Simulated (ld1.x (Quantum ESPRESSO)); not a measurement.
## Scattering properties, ultrasoft potential for Pt

| Quantity | Value |
| --- | --- |
| Element | Pt |
| Generator | ld1.x (Quantum ESPRESSO) 7.5 |
| Type | ultrasoft |
| Functional | PBE |
| Relativity | scalar-relativistic |
| Frozen core | [Kr] 4d10 4f14 |
| Valence charge | 18 |
| Reference configuration | 5s2 5p6 5d9.5 6s0.5 6p0 |
| Partial waves | 5s (bound): rcut 1.40, rcutus 1.90 bohr; 6s (bound): rcut 1.40, rcutus 1.90 bohr; 5p (bound): rcut 1.45, rcutus 1.55 bohr; 6p (bound, empty): rcut 1.45, rcutus 1.55 bohr; 5d (bound): rcut 1.70, rcutus 2.25 bohr; 5d channel at 4.25 Ry: rcut 1.70, rcutus 2.25 bohr |
| Local potential | all-electron potential smoothed inside 2.00 bohr (lloc = -1) |
| Core correction | a·sin(br)/r model core inside 1.05 bohr |
| Augmentation charge | built from norm-conserving waves at rcut, not smoothed further |

The phase is arctan(r·u′/u) with u = r·R(r), unwrapped; energies in Ry, scanned from -9 to 5 Ry. A pole is an energy at which the radial function vanishes at the test radius. The pseudo phase is shifted by a multiple of π to meet the all-electron one at the reference energy, and phase errors are pseudo minus all-electron; the curves can meet again beyond the range given. Levels narrower than the energy grid can be missing from the lists of poles.

Question: For each channel, where are the poles, and over which energies does the pseudopotential scatter like the atom?

Answer:

| channel | radius (bohr) | reference energy (Ry) | poles, all-electron | poles, pseudo | unbroken range about the reference energy with phases within 0.05 rad | phase error 1 Ry above the reference energy (rad) |
| --- | --- | --- | --- | --- | --- | --- |
| s | 2.46 | -0.39 | -7.36, 2.38 | 3.26 | not even at the reference energy | +0.371 |
| p | 2.46 | -0.05 | -3.96, 4.33 | -3.99, -2.40 | not even at the reference energy | +0.949 |
| d | 2.46 | -0.39 | 0.15 | 0.17 | not even at the reference energy | +0.023 |

A Bessel basis up to 400 Ry misses an occupied level by 0.84 Ry, so cutoffs and ghosts were not judged. Its overlap operator is not positive definite in a basis up to 400 Ry (lowest eigenvalue s -0.21), so the file is unfit for use: the generalised eigenproblem breaks down once the basis is large enough, and its test numbers describe a broken file. The potential misses its own reference levels by up to 1.5 eV, so it is not fit for use.

Phases in the s channel:

```csv
E (Ry),all-electron,pseudo
-9.00,1.424,-1.717
-8.52,1.418,-1.723
-8.04,1.410,-1.731
-7.56,1.384,-1.764
-7.08,-1.723,-1.723
-6.60,-1.738,-1.736
-6.12,-1.748,-1.745
-5.64,-1.759,-1.753
-5.16,-1.770,-1.759
-4.68,-1.784,-1.874
-4.20,-1.800,-1.806
-3.72,-1.820,-1.820
-3.24,-1.846,-1.841
-2.76,-1.881,-1.871
-2.28,-1.931,-1.911
-1.80,-2.010,-1.969
-1.32,-2.154,-2.061
-0.84,-2.473,-2.228
-0.36,-3.253,-2.582
0.12,-4.055,-3.317
0.60,-4.388,-4.011
1.08,-4.539,-4.334
1.56,-4.624,-4.491
2.04,-4.681,-4.582
2.52,-4.724,-4.644
3.00,-4.760,-4.691
3.48,-4.793,-4.730
3.96,-4.827,-4.766
4.44,-4.864,-4.803
4.92,-4.909,-4.846
```

Timing: the calculation behind this took 1.5 s (wall time) on one thread (processor not recorded).
